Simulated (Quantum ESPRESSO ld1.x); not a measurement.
Species: Fr55+. Configuration: [Ar] 3d10 4s2 4p2. Calculated with ld1.x of Quantum ESPRESSO 7.5: non-relativistic Kohn-Sham, LDA (Slater exchange, VWN5 correlation), spin-unpolarised, spherical densities, point nucleus; relativity is left out, which matters for an element this heavy.

Unscreened Slater integrals over Kohn-Sham orbitals (eV).

integral,value
"F0(4p,4p)",72.208
"F2(4p,4p)",37.528
"F0(4p,4s)",71.560
"G1(4p,4s)",47.787
"F0(4p,3d)",91.569
"F2(4p,3d)",26.592
"G1(4p,3d)",8.5916
"G3(4p,3d)",8.7155
"F0(4p,3p)",89.243
"F2(4p,3p)",29.102
"G0(4p,3p)",7.7613
"G2(4p,3p)",9.4245
"F0(4p,3s)",88.071
"G1(4p,3s)",7.7211
"F0(4s,4s)",70.991
"F0(4s,3d)",89.817
"G2(4s,3d)",8.0683
"F0(4s,3p)",87.642
"G1(4s,3p)",9.1062
"F0(4s,3s)",86.666
"G0(4s,3s)",6.8422
"F0(3d,3d)",167.93
"F2(3d,3d)",86.745
"F4(3d,3d)",56.091
"F0(3d,3p)",153.17
"F2(3d,3p)",73.146
"G1(3d,3p)",76.049
"G3(3d,3p)",51.336
"F0(3d,3s)",147.92
"G2(3d,3s)",53.699
"F0(3p,3p)",144.49
"F2(3p,3p)",72.907
"F0(3p,3s)",140.16
"G1(3p,3s)",89.535
"F0(3s,3s)",136.66

Derived for the open shells (J is the average intra-shell exchange parameter used in DFT+U). 4p: J = F2/5 = 7.506 eV.

Timing: the calculation behind this needed 0.83 s of wall time on one thread (processor not recorded).
